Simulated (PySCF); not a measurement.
## Working with the constants of PaBe

B97-3 constants of PaBe, sextet, about 1.9 electrons in the 5f shell (Mulliken), real f orbitals that mix terms (basis Pa ANO-RCC-VDZP, Be ANO-RCC-VDZP; spin-free X2C with a Gaussian nucleus; PySCF 2.14; masses 231.0359 and 9.0122 u):

* ωe: 427.6 cm⁻¹
* ωexe: 3.03 cm⁻¹
* Be: 0.2882 cm⁻¹
* αe: 0.00218 cm⁻¹
* De to Pa (5f2 6d1 7s2) + Be: 0.365 eV

Q: What force constant and bond length do these constants imply?

A: Reduced mass μred = 8.6738 u; k = 5.8918×10⁻⁷·μred·ωe² (u, cm⁻¹, mdyn/Å) = 0.934 mdyn/Å; Re = √(16.8576/(μred·Be)) (u, cm⁻¹, Å) = 2.597 Å.

Q: Estimate the centrifugal constant D from the Kratzer relation and find the Dunham coefficient a1.

A: D = 4Be³/ωe² = 5.24e-07 cm⁻¹; a1 = −1 − αeωe/(6Be²) = -2.87.

The bond is weak. Basis-set superposition, not corrected here, can be much of De in a small basis, most of all at correlated wavefunction levels. Functionals without a dispersion term scatter widely for such bonds, and LDA overbinds them. These are scalar-relativistic numbers at best; spin–orbit coupling would shift them, the dissociation energy most. The state is the lowest single determinant that the PBE0 search found; with open d or f shells the true ground state can be another one.
